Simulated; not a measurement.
All-electron atom: Fl I in [Rn] 5f14 6d8 7s2 7p2 7d2 (a chosen configuration; the ground configuration is not known).

All-electron calculation, scalar-relativistic Kohn-Sham, SCAN, spin-unpolarised, spherical densities, finite nucleus; meta-GGA in the generalised Kohn-Sham scheme; Fermi nuclear charge, rms radius 6.1 fm (estimated from 0.836 A^(1/3) + 0.57 fm). Program: a radial shooting solver on a logarithmic mesh with Libxc functionals.

Energy parts (eV):
| part | energy |
|---|---|
| total | -1339792.85 |
| kinetic | 1802587.43 |
| electron-nucleus | -3595001.65 |
| Hartree | 471839.43 |
| exchange-correlation | -19218.06 |

Orbitals (lengths in bohr, moments of r in powers of bohr; r(90%) holds 90 % of the orbital's charge):
orbital,occ.,eigenvalue (eV),<1/r>,r(90%)
1s,2,-202034.8,196.4,0.0181
2s,2,-41567.20,46.37,0.0631
2p,6,-30806.40,32.17,0.0669
3s,2,-11223.46,16.42,0.154
3p,6,-8355.127,12.61,0.172
3d,10,-6675.268,11.29,0.164
4s,2,-3258.303,7.148,0.317
4p,6,-2330.262,5.749,0.361
4d,10,-1688.961,5.125,0.381
4f,14,-1103.967,4.753,0.373
5s,2,-874.1855,3.381,0.615
5p,6,-565.4242,2.749,0.717
5d,10,-329.5945,2.356,0.820
5f,14,-115.0956,1.930,1.00
6s,2,-177.2422,1.557,1.24
6p,6,-92.6997,1.196,1.56
6d,8,-30.7739,0.8727,2.16
7s,2,-26.4400,0.6341,2.89
7p,2,-10.2273,0.4480,4.09
7d,2,-1.1019,0.1973,9.84

The highest occupied level is 7d at -1.102 eV. Summed over all electrons, <r^2> = 166.7 bohr^2, which gives a Langevin (diamagnetic) susceptibility term of -132 x 10^-6 cm^3/mol.

Timing: the calculation behind this took 0.16 s of wall time on one thread (processor not recorded).
